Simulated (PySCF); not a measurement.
Computed structure and properties of Ce(NC)4

System: Ce(NC)4 (singlet); start: template (Td). Method: PySCF 2.14.0, RKS r2SCAN, Ce lcecp-2-SVP with ECP46, N def2-SVP, C def2-SVP; non-relativistic Hamiltonian with scalar-relativistic core potentials where named; density fitting; no spin-orbit coupling.

Input of the relaxation:

```python
mol = gto.M(atom='''
Ce    -0.00000    -0.00000     0.00000
N      1.32490     1.32490     1.32490
C      2.00620     2.00620     2.00620
N     -1.32490    -1.32490     1.32490
C     -2.00620    -2.00620     2.00620
N      1.32490    -1.32490    -1.32490
C      2.00620    -2.00620    -2.00620
N     -1.32490     1.32490    -1.32490
C     -2.00620     2.00620    -2.00620''',
    basis={'Ce': 'lcecp-2-SVP', 'N': 'def2-SVP', 'C': 'def2-SVP'},
    ecp={'Ce': 'lcecp-2-SVP'},
    charge=0, spin=0)
mf = dft.RKS(mol, xc='R2SCAN')
mf.grids.atom_grid = (50, 194)  # f atoms: unpruned, at least (60, 302)
mf = mf.density_fit()  # fitting sets: Ce AutoAux, N def2-universal-JKFIT, C def2-universal-JKFIT
mf.conv_tol = 1e-08; mf.max_cycle = 55
mf.kernel(dm0)  # dm0: converged density of the start geometry
# quasi-Newton relaxation in Cartesian coordinates to a largest gradient under 0.00045 Eh/bohr, steps kept in the point group
```

Run from Python with OMP_NUM_THREADS=4; the lines above give its settings. Where DIIS fails, smearing, a level shift and second-order steps follow.
It took 29 s on 4 threads of Arm Neoverse V1 (shared host), from the converged density of the start.

Course of the relaxation:

```json
{"step": "0", "energy above end (eV)": "0.2957", "largest force component within the symmetry (eV/Å)": "1.753"}
{"step": "1", "energy above end (eV)": "0.1076", "largest force component within the symmetry (eV/Å)": "0.989"}
{"step": "2", "energy above end (eV)": "0.0065", "largest force component within the symmetry (eV/Å)": "0.230"}
{"step": "3", "energy above end (eV)": "0.0000", "largest force component within the symmetry (eV/Å)": "0.013"}
{"step": "4", "energy above end (eV)": "0.0000", "largest force component within the symmetry (eV/Å)": "0.000"}
```

Relaxed geometry (Td):

```xyz
9

Ce    0.0000    0.0000    0.0000
N     1.2764    1.2764    1.2764
C     1.9670    1.9670    1.9670
N    -1.2764   -1.2764    1.2764
C    -1.9670   -1.9670    1.9670
N     1.2764   -1.2764   -1.2764
C     1.9670   -1.9670   -1.9670
N    -1.2764    1.2764   -1.2764
C    -1.9670    1.9670   -1.9670
```

```tsv
contact	Å
Ce1–N2 (NC)	2.211
Ce1–N4 (NC)	2.211
Ce1–N6 (NC)	2.211
Ce1–N8 (NC)	2.211
```

On the finer grid (75, 302):

| Quantity | Value |
| --- | --- |
| HOMO | not given (4f levels lie in the core) |
| LUMO | not given (4f levels lie in the core) |
| Dipole about the centre of mass | 0.00 D |
| Set of Mulliken populations of Ce1 outside the core potential | s 2.19, p 6.17, d 1.78, f 0.12 |
| D3(BJ) dispersion energy (not in the energies) | -0.088 eV |

| atom | Mulliken (e) | Löwdin (e) | spin (e) |
| --- | --- | --- | --- |
| Ce1 | 1.74 | 1.24 | 0.00 |
| N2 | -0.41 | -0.31 | 0.00 |
| C3 | -0.03 | 0.00 | 0.00 |
| N4 | -0.41 | -0.31 | 0.00 |
| C5 | -0.03 | 0.00 | 0.00 |
| N6 | -0.41 | -0.31 | 0.00 |
| C7 | -0.03 | 0.00 | 0.00 |
| N8 | -0.41 | -0.31 | 0.00 |
| C9 | -0.03 | 0.00 | 0.00 |

The large-core potential holds the 4f shell empty.

No frequency check is given for this geometry.

Taking off one NC (charge -1, singlet; the rest: singlet) in vacuum, both parts rigid, costs 9.51 eV; the small basis without counterpoise inflates it. Most of it is the attraction of opposite charges; other ways to part are cheaper, and one spin state was tried for the rest.

Rigid scan of NC along the line from its metal:

| distance to N2 (Å) | energy (eV) |
| --- | --- |
| 1.91 | 1.094 |
| 2.01 | 0.421 |
| 2.11 | 0.091 |
| 2.21 | 0.000 |
| 2.31 | 0.071 |
| 2.41 | 0.249 |
| 2.61 | 0.773 |
| 2.91 | 1.668 |
| 3.31 | 2.704 |

One start shape was tried, so this needn't be the lowest isomer.
